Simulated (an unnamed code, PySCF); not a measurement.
Gas-phase reaction R1 → P1, each structure at its B3LYP-D3(BJ)/def2-TZVP stationary point, reached from a drawn start; harmonic modes at that level show minima.
R1, ClH7OSiSn (SMILES Cl.[SiH3][O][SnH3]) (charge 0, multiplicity 1):
```xyz
11

Si    -1.64196    -0.55777     0.21432
O     -0.18225     0.10541    -0.15870
Sn     1.67002    -0.14471     0.56542
H     -2.00030    -0.27464     1.62630
H     -2.65489     0.03385    -0.68574
H     -1.60977    -2.03028     0.03284
H      1.49638    -1.30958     1.80187
H      2.57459    -0.69259    -0.76595
H      2.11307     1.39467     1.13555
Cl     0.29264     2.18430    -2.33201
H     -0.05763     1.29135    -1.43391
```
P1, ClH7OSiSn (SMILES O[SiH3].[Cl][SnH3]) (charge 0, multiplicity 1):
```xyz
11

Cl    -0.5823    -2.5100    -0.0234
Sn    -2.1260    -0.6956    -0.0621
H     -1.4981     0.4323    -1.1677
H     -2.2490    -0.1459     1.5399
H     -3.5675    -1.4190    -0.6230
Si     1.8567     1.0301    -0.1191
O      0.8836     0.1739     0.9067
H      1.6523     2.4520     0.2238
H      1.4831     0.8008    -1.5367
H      3.2847     0.6688     0.0508
H      0.8625    -0.7876     0.8108
```

P less R. No zero-point or thermal terms; no spin–orbit coupling. One arrangement of each flexible species, with no search for the lowest. No counterpoise correction.

Correlated levels freeze the cores. In cc and def2 sets filled d and f shells under p-block atoms count as core. CBS: X⁻³ extrapolation of the correlation energy, Hartree–Fock from the larger set.

Programs: unnamed code (Gaussian orbitals); PySCF for the D3/D4 terms. Each number belongs to the level named beside it. Elements past Kr take the def2 small-core potentials, without spin–orbit coupling.

PBE/def2-TZVPPD gives -52.3 kJ/mol for the reaction energy.

Question: Predict the shift from PBE, with its sign, for: PBE-D3(BJ)/def2-TZVPPD, r2SCAN/def2-TZVPPD, PBE0/def2-TZVPPD, wB97M-V/def2-TZVPPD, B2PLYP/def2-TZVPPD, MP2/CBS(def2-TZVPPD, def2-QZVPPD), MP2/CBS(def2-TZVPPD, def2-QZVPPD) + ΔCCSD(T)/def2-TZVPPD.

Answer: PBE-D3(BJ)/def2-TZVPPD 0.3; r2SCAN/def2-TZVPPD -0.2; PBE0/def2-TZVPPD -4.3; wB97M-V/def2-TZVPPD -3.1; B2PLYP/def2-TZVPPD 4.4; MP2/CBS(def2-TZVPPD, def2-QZVPPD) 5.2; MP2/CBS(def2-TZVPPD, def2-QZVPPD) + ΔCCSD(T)/def2-TZVPPD 2.4 kJ/mol. 4 of 7 lie above PBE; the widest gap is to MP2/CBS(def2-TZVPPD, def2-QZVPPD).

The unnamed code is a first-principles code.
